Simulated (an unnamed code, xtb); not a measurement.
GFN2-xTB against PBE0-D3(BJ) for C4H6Si (SMILES C1=C[SiH2]C=C1), multiplicity 1. Each level is taken at its own relaxed geometries (xtb for GFN2-xTB; the unnamed code for the rest; where no basis is named, def2-TZVP; DFT functionals carry a dispersion term only where D3 is named).

The structure compared is the lowest at PBE0-D3(BJ) among those that both levels reach and that pass the checks made (modes over 15 cm⁻¹, clear bonding, no singlet with degenerate open orbitals and, where defined, T1 under 0.022 for singlets or 0.03 for open shells and <S²> within 0.1 of the pure value). Its geometry at PBE0-D3(BJ):

```xyz
11

Si    -0.1776    -0.7384     1.1333
C      0.9980     0.6273     0.6603
C      0.6974     0.9711    -0.6017
C     -0.4068     0.2373    -1.2529
C     -1.0185    -0.7130    -0.5290
H      0.4941    -2.0287     1.4484
H     -1.0767    -0.3925     2.2679
H      1.7899     1.1072     1.2201
H      1.2204     1.7492    -1.1522
H     -0.6833     0.4839    -2.2750
H     -1.8369    -1.3035    -0.9190
```
Charge 0, spin multiplicity 1.

| quantity | GFN2-xTB | PBE0-D3(BJ) | GFN2-xTB − PBE0-D3(BJ) |
|---|---|---|---|
| shortest C–C bond (Å) | 1.338 | 1.342 | -0.004 |
| longest C–C bond (Å) | 1.457 | 1.477 | -0.020 |
| mean C–H bond (Å) | 1.080 | 1.085 | -0.005 |
| mean C–Si bond (Å) | 1.887 | 1.863 | +0.024 |
| mean Si–H bond (Å) | 1.464 | 1.488 | -0.025 |
| highest mode (cm⁻¹) | 3097 | 3228 | -131 |
| harmonic zero-point energy (kcal/mol) | 49.78 | 51.52 | -1.74 |

The ab initio and DFT runs are restricted. Only some starts were tried; other isomers or loose complexes may lie lower. Modes are matched by rank, not by symmetry. 

PBE0-D3(BJ) is itself an approximate functional, so these are differences between two approximations. Differences are taken before rounding.
Bonds are judged by distance (1.2 times the sum of covalent radii, 1.32 for bridging hydrogen, 1.5 where pieces are held stiffly; atoms across a flat four-ring of two O, N, S or halogen bridges, and doubly bridged s-block atoms, are not joined).
